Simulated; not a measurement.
Basis sets compared for In₂₀ (relaxed from a model of In20 tetrahedron, whose bonding it doesn't keep). Charge 0, multiplicity 1. Geometry PBE-D4/def2-SVP. The program on 4 threads of AMD EPYC 7R13 on a shared host and a share (37 GiB) of an NVIDIA H100 80GB HBM3; times are rough, and most runs start from earlier orbitals.

```xyz
20

In    2.609   -2.632    4.303
In    3.207   -2.499    1.365
In    2.585   -2.657   -1.665
In    2.886   -1.454   -4.596
In    2.351    0.342    3.276
In    2.039   -0.078    0.052
In    1.355    1.008   -2.844
In    0.895    3.037    2.898
In    1.402    2.971   -0.351
In   -0.097    5.449    1.399
In    0.027   -2.547    2.041
In   -0.372   -1.642   -0.951
In   -0.023   -1.777   -3.903
In   -0.368    0.582    1.795
In   -1.195    1.289   -1.044
In   -2.265    3.123    1.279
In   -2.747   -1.367    1.115
In   -2.790   -0.962   -2.788
In   -4.097    1.210   -0.329
In   -5.401   -1.394   -1.052
```

In the def2 sets In takes a core potential; there is no spin–orbit coupling. Single mean-field runs in def2-SVP, def2-TZVP are fitted with def2-universal-jkfit. The restricted singlet is unstable towards broken spin symmetry in Hartree–Fock (as tested in another run); at PBE-D4/def2-SVP, PBE-D4/def2-TZVP, PBE0-D4/def2-SVP, PBE0-D4/def2-TZVP this wasn't settled. Another isomer (singlet) lies 0.34 eV lower at PBE0-D4/def2-TZVP; other spin states weren't run for this one.

Binding counts from free atoms (In doublet) in the same basis, without a counterpoise term.

```tsv
level	functions	energy (Eh)	HOMO (eV)	LUMO (eV)	binding per atom (eV)	wall time
PBE-D4/def2-SVP	520	-3803.6762	-4.16	-3.76	1.96	17 s
PBE0-D4/def2-SVP	520	-3803.5661	-4.64	-3.40	1.87	21 s
```

**Question.** Estimate the rows for PBE-D4/def2-TZVP (with forces), PBE0-D4/def2-TZVP.

**Answer.** 
```
                         level  functions  energy (Eh)  HOMO (eV)  LUMO (eV)  binding per atom (eV)  wall time
PBE-D4/def2-TZVP (with forces)       1000   -3803.7925      -4.15      -3.75                   1.97       12 s
             PBE0-D4/def2-TZVP       1000   -3803.6664      -4.61      -3.37                   1.89       22 s
```
